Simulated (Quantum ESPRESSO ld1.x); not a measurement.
Task: These are the eigenvalues of the occupied orbitals of an atom or ion with whole-number occupations (eV). Calculated with ld1.x of Quantum ESPRESSO 7.5: scalar-relativistic Kohn-Sham, revPBE, spin-unpolarised, spherical densities, point nucleus.

| orbital | eigenvalue |
|---|---|
| 1s | -99086.7 |
| 2s | -18394.2 |
| 2p | -15655.1 |
| 3s | -4826.81 |
| 3p | -4052.42 |
| 3d | -3313.95 |
| 4s | -1462.56 |
| 4p | -1208.09 |
| 4d | -929.530 |
| 4f | -625.817 |
| 5s | -584.835 |
| 5p | -501.267 |

Which element is it, and in what charge state? The configuration may be excited.

Result: Z = 86, radon, charge +19: Rn19+ in [Kr] 4d10 4f14 5s2 5p5. The list shows which subshells hold electrons but not how many an open one holds; the 1s level, -3641.4 hartree, gives Z - s = 85.3 by -(Z - s)^2/2, which with screening and relativity narrows Z to a few neighbours, and the depths of the outer levels then fix element, charge and occupations together.

Time and hardware: the calculation behind this took 0.72 s of wall time on one thread (processor not recorded).
